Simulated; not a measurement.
**Molecular dynamics of Mo**

The input (input.yaml):

```yaml
accuracy: low
crystal:
  lattice:
    - [6.503365, 0.0, 0.0]
    - [0.0, 6.503365, 0.0]
    - [0.0, 0.0, 6.503365]
  atoms:
    - { symbol: Mo, position: [0.0, 0.0, 0.0] }
    - { symbol: Mo, position: [0.5, 0.0, 0.0] }
    - { symbol: Mo, position: [0.0, 0.5, 0.0] }
    - { symbol: Mo, position: [0.0, 0.0, 0.5] }
    - { symbol: Mo, position: [0.25, 0.25, 0.25] }
    - { symbol: Mo, position: [0.5, 0.5, 0.0] }
    - { symbol: Mo, position: [0.5, 0.0, 0.5] }
    - { symbol: Mo, position: [0.75, 0.25, 0.25] }
    - { symbol: Mo, position: [0.0, 0.5, 0.5] }
    - { symbol: Mo, position: [0.25, 0.75, 0.25] }
    - { symbol: Mo, position: [0.25, 0.25, 0.75] }
    - { symbol: Mo, position: [0.5, 0.5, 0.5] }
    - { symbol: Mo, position: [0.75, 0.75, 0.25] }
    - { symbol: Mo, position: [0.75, 0.25, 0.75] }
    - { symbol: Mo, position: [0.25, 0.75, 0.75] }
    - { symbol: Mo, position: [0.75, 0.75, 0.75] }
basis:
  ecutwfc: 420.0
kpoints:
  mp_grid: { grid: [2, 2, 2] }
hamiltonian:
  xc: pbe
scf:
  occupations: { method: fermi_dirac, width: 0.3 }
  lower_state_search: "off"
md:
  timestep: 3
  n_steps: 230
  ensemble: nvt_langevin
  temperature: 300.0
  initial_velocities: maxwell_boltzmann
  seed: 18834
  friction: 0.02
  temperature_schedule: [{ n_steps: 230, end_temperature: 3500.0 }]
```

Run as:

```bash
$ dft run input.yaml --threads 2 --pin off --max-ram 5120MiB --backend cpu --events-out ev --progress --plain --runs-dir out
```

It starts from a structure without forces on its atoms.

Output, in part (step lines):

```
md step     0: t =     0.00 fs  T =   281.2 K (target 300.0 K)  F+E_penalty+E_count = -79297.33752680 eV  E_kin = 0.581670 eV  (6 SCF iters)
md step     1: t =     3.00 fs  T =   253.0 K (target 307.0 K)  F+E_penalty+E_count = -79297.33291007 eV  E_kin = 0.523199 eV  (6 SCF iters)
md step     2: t =     6.00 fs  T =   310.3 K (target 320.9 K)  F+E_penalty+E_count = -79297.31917582 eV  E_kin = 0.641780 eV  (6 SCF iters)
md step     3: t =     9.00 fs  T =   351.6 K (target 334.8 K)  F+E_penalty+E_count = -79297.29398984 eV  E_kin = 0.727101 eV  (6 SCF iters)
md step     4: t =    12.00 fs  T =   330.1 K (target 348.7 K)  F+E_penalty+E_count = -79297.25754385 eV  E_kin = 0.682706 eV  (6 SCF iters)
md step     5: t =    15.00 fs  T =   324.4 K (target 362.6 K)  F+E_penalty+E_count = -79297.21311882 eV  E_kin = 0.670990 eV  (5 SCF iters)
md step     6: t =    18.00 fs  T =   350.2 K (target 376.5 K)  F+E_penalty+E_count = -79297.16051986 eV  E_kin = 0.724322 eV  (5 SCF iters)
md step     7: t =    21.00 fs  T =   359.7 K (target 390.4 K)  F+E_penalty+E_count = -79297.09982327 eV  E_kin = 0.743878 eV  (5 SCF iters)
[... lines left out ...]
md step   229: t =   687.00 fs  T =  2235.4 K (target 3479.1 K)  F+E_penalty+E_count = -79291.27464489 eV  E_kin = 4.623211 eV  (6 SCF iters)
md step   230: t =   690.00 fs  T =  2613.4 K (target 3493.0 K)  F+E_penalty+E_count = -79291.29185786 eV  E_kin = 5.404952 eV  (6 SCF iters)
```

The steps, from the saved trajectory:

| time (fs) | T (K) | potential energy less start (eV) |
| --- | --- | --- |
| 0.0 | 281 | 0.000 |
| 21.0 | 360 | 0.238 |
| 42.0 | 281 | 0.744 |
| 63.0 | 302 | 0.869 |
| 84.0 | 370 | 0.966 |
| 105.0 | 734 | 0.902 |
| 126.0 | 632 | 1.002 |
| 147.0 | 598 | 1.176 |
| 168.0 | 722 | 1.393 |
| 189.0 | 1066 | 1.390 |
| 210.0 | 912 | 1.631 |
| 231.0 | 1312 | 2.193 |
| 252.0 | 1194 | 2.732 |
| 273.0 | 1288 | 2.712 |
| 294.0 | 1601 | 2.814 |
| 315.0 | 1970 | 2.814 |
| 336.0 | 1125 | 3.477 |
| 357.0 | 879 | 3.395 |
| 378.0 | 2228 | 2.395 |
| 399.0 | 1763 | 2.790 |
| 420.0 | 1244 | 3.673 |
| 441.0 | 1726 | 4.067 |
| 462.0 | 2490 | 3.511 |
| 483.0 | 1958 | 3.304 |
| 504.0 | 2148 | 4.032 |
| 525.0 | 2102 | 4.823 |
| 546.0 | 2014 | 5.239 |
| 567.0 | 1988 | 5.037 |
| 588.0 | 2617 | 3.612 |
| 609.0 | 2334 | 4.165 |
| 630.0 | 3493 | 5.207 |
| 651.0 | 3336 | 4.869 |
| 672.0 | 2331 | 5.786 |

The run went to its last step. The schedule's set-point averaged 2700 K over the second half and the system 2166 K, so it lags behind the ramp. A run of 0.69 ps of so small a system gives no equilibrium averages. Limits of this set-up: coarse k mesh, low accuracy level.

Mean squared displacements from the first frame to the last, about the centre of mass: Mo 0.10 Å².

Last frame:

```xyz
16
Lattice="6.5034 0.0000 0.0000 0.0000 6.5034 0.0000 0.0000 0.0000 6.5034" Properties=species:S:1:pos:R:3
Mo 0.104 0.241 0.235
Mo 3.187 0.327 -0.076
Mo 0.186 3.589 0.600
Mo -0.013 0.478 3.681
Mo 1.477 1.507 1.782
Mo 3.257 3.527 0.321
Mo 3.143 0.479 3.322
Mo 4.816 1.675 1.776
Mo -0.284 3.316 3.584
Mo 1.379 5.186 1.992
Mo 1.417 2.215 5.228
Mo 2.970 3.513 3.267
Mo 4.665 5.011 1.709
Mo 4.875 1.844 5.273
Mo 1.385 5.304 5.253
Mo 5.231 5.360 4.784
```

The run took 32 min on 2 threads of Arm Neoverse V1, with other jobs on the host, peak memory 1.1 GiB.
